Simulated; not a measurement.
The numbers below are computed, except where a source is named.
Q: Species: No XIII. Configuration: [Rn] 5f4. Level of theory: scalar-relativistic Kohn-Sham, PBEsol, spin-polarised, spherical densities, finite nucleus; open shells are filled with parallel spins first (spin-orbit coupling, left out, can overturn this in heavy ions); Fermi nuclear charge, rms radius 5.9 fm (estimated from 0.836 A^(1/3) + 0.57 fm) (a radial shooting solver on a logarithmic mesh with Libxc functionals). Some entries of the table are withheld. Estimate them.

orbital  occ.  eigenvalue (hartree)  <r^2> (bohr^2)  r(max) (bohr)
1s down     1             -5517.487       0.0001928       0.006636
1s up       1             -5517.487       0.0001928       0.006636
2s up       1             -1082.448        0.002839        0.04086
2s down     1             -1082.446        0.002839        0.04086
2p up       3             -863.7567        0.002707        0.03613
2p down     3             -863.7550        0.002707        0.03613
3s up       1             -288.8657         0.01825         0.1166
3s down     1             -288.8315         0.01825         0.1166
3p up       3             -229.5392         0.02052         0.1221
3p down     3             -229.5026         0.02052         0.1221
3d up       5             -186.0600         0.01727         0.1004
3d down     5             -186.0305         0.01727         0.1004
4s up       1             -84.43042         0.08235         0.2584
4s down     1             -84.40808         0.08236         0.2584
4p up       3             -65.11348         0.09928         0.2814
4p down     3             -65.09389         0.09925         0.2815
4d up       5             -48.54241          0.1071         0.2838
4d down     5             -48.52019          0.1070         0.2838
4f up       7             -32.03564         0.09994         0.2415
4f down     7             -32.00204         0.09985         0.2416
5s up       1             -26.40699          0.3271         0.5220
5s down     1             -26.30526          0.3262         0.5214
5p up       3             -20.05707          0.4178         0.5846
5p down     3             -19.93337          0.4168         0.5838
5d up       5             -14.14799          0.5329         0.6442
5d down     5             -14.01346          0.5327         0.6432
6s up       1              -9.96076             (1)          1.022
6s down     1              -9.86583             (2)          1.024
5f up       4              -8.48910          0.7638         0.7268
5f down     0              -8.35802          0.7702         0.7261
6p up       3              -7.93781             (3)          1.174
6p down     3              -7.87127             (4)          1.179

A: 
(1) 6s up <r^2> (bohr^2): 1.237
(2) 6s down <r^2> (bohr^2): 1.248
(3) 6p up <r^2> (bohr^2): 1.641
(4) 6p down <r^2> (bohr^2): 1.659

Timing: the calculation behind this took 0.43 s (wall time) on one thread (processor not recorded).
